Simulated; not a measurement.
The gradient vanishes at this geometry of CH7Si2 (charge +1; point group C2v, with an Si–H–Si bridge), reached from a start meant as the open-chain cation [H2Si–CH2–SiH3]+.

```xyz
10

Si     0.8835     0.9175    -0.1282
C     -0.0693    -0.4113    -1.0355
Si    -0.8494    -0.7158     0.6364
H      2.2696     0.6250     0.3059
H      0.4291     2.3227    -0.2467
H     -0.7582    -0.0398    -1.8033
H      0.5425    -1.2382    -1.4151
H      0.0871     0.5246     1.3181
H     -0.3457    -1.8398     1.4598
H     -2.1894    -0.1450     0.9086
```
Charge +1, spin multiplicity 1.

### Question
Is this stationary point a minimum or a saddle point for PBE/def2-TZVP, restricted? Give the evidence from the Hessian.

### Answer
Minimum. Vibrational wavenumbers (cm⁻¹): 235, 401, 441, 477, 492, 580 (the lowest ones).
